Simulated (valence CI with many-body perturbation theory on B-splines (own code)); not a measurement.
**Level structure of Ac⁶⁸⁺**

Calculated by valence CI with perturbative core correlation (CI+MBPT): three valence electrons over a frozen Dirac-Fock core [Ar], radial functions for each j: 7 s, 7 p, 8 d, 6 f, 4 g, 1 h, with the one-electron correlation potential Σ1, the two-electron term Σ2, the three-electron term Σ3, Breit, model QED; selected CI, second order for the rest, scaled by the run's own slope (own B-spline code, finite nucleus).

The last digits are not significant, and no measured levels were compared; by estimate large intervals hold to a few tenths of a per cent, small ones and those within an open d or f shell to about a per cent. Excitations out of the core, of the other parity, are not computed and may begin above about 298 eV (a cautious bound); beyond it only levels of the ground parity were kept, without lifetimes. Only levels of the ground parity were solved; by the run's estimate the other parity begins above the list, which can be wrong where configurations are misplaced.

Levels 1 to 19 of 19, with energies above the lowest level, (3d3/2^3) J=3/2. "Leading %" is the weight of the configuration and term that name the level; weights of strongly mixed levels are sums over their largest components and can fall short. In the jj column 3d3/2^4 stands for four electrons in 3d with j = 3/2. Lifetimes count E1, E2, E3, M1 and M2 decay at the calculated energies, and are blank where another channel may lead or the interval is too uncertain; long ones can be off by a factor of two.

```tsv
No.	Configuration	Term	J	E (eV)	Leading %	g	Lifetime	Second component	Leading jj
1	3d3	2D	3/2	0.00	43	0.746		39 % 3d3 4F	3d3/2^3 (100 %)
2	3d3	4F	5/2	165.62	78	1.051	19.6 ns	19 % 3d3 2D	3d3/2^2 3d5/2 (100 %)
3	3d3	4P	3/2	173.19	38	1.142	25.1 ns	35 % 3d3 4F	3d3/2^2 3d5/2 (100 %)
4	3d3	2H	9/2	176.86	50	1.014		41 % 3d3 2G	3d3/2^2 3d5/2 (100 %)
5	3d3	2G	7/2	178.25	51	1.020	41.4 μs	26 % 3d3 4F	3d3/2^2 3d5/2 (99 %)
6	3d3	4P	1/2	180.05	56	1.761	68.2 ns	44 % 3d3 2P	3d3/2^2 3d5/2 (100 %)
7	3d3	2D	5/2	211.63	52	1.192	314 ns	25 % 3d3 2F	3d3/2^2 3d5/2 (99 %)
8	3d3	4F	7/2	341.55	72	1.127		26 % 3d3 2G	3d3/2 3d5/2^2 (100 %)
9	3d3	4F	9/2	347.44	48	1.119		40 % 3d3 2H	3d3/2 3d5/2^2 (100 %)
10	3d3	4P	3/2	354.83	40	1.082		36 % 3d3 2D	3d3/2 3d5/2^2 (100 %)
11	3d3	2P	1/2	358.55	56	1.542		44 % 3d3 4P	3d3/2 3d5/2^2 (100 %)
12	3d3	2H	11/2	358.59	100	1.073			3d3/2 3d5/2^2 (100 %)
13	3d3	4P	5/2	359.33	45	1.318		36 % 3d3 2D	3d3/2 3d5/2^2 (99 %)
14	3d3	2F	7/2	371.02	74	1.068		23 % 3d3 2G	3d3/2 3d5/2^2 (100 %)
15	3d3	2F	5/2	372.34	48	1.069		37 % 3d3 2D	3d3/2 3d5/2^2 (99 %)
16	3d3	2D	3/2	399.07	84	0.843		12 % 3d3 2P	3d3/2 3d5/2^2 (99 %)
17	3d3	2G	9/2	524.12	47	1.166		42 % 3d3 4F	3d5/2^3 (100 %)
18	3d3	2P	3/2	542.08	46	1.160		36 % 3d3 2D	3d5/2^3 (99 %)
19	3d3	2D	5/2	554.63	57	1.167		21 % 3d3 2F	3d5/2^3 (99 %)
```

The ionisation energy to 3d2 3F_2 of the next ion comes out as 8123.1 eV (NIST: 8120 ± 50 eV (theoretical)). All 19 levels together are meant to be complete up to 297.83 eV.

Cost: the run behind this took 13 s of wall time on one thread of Intel Xeon at 2.3 GHz. The host was shared with other jobs.
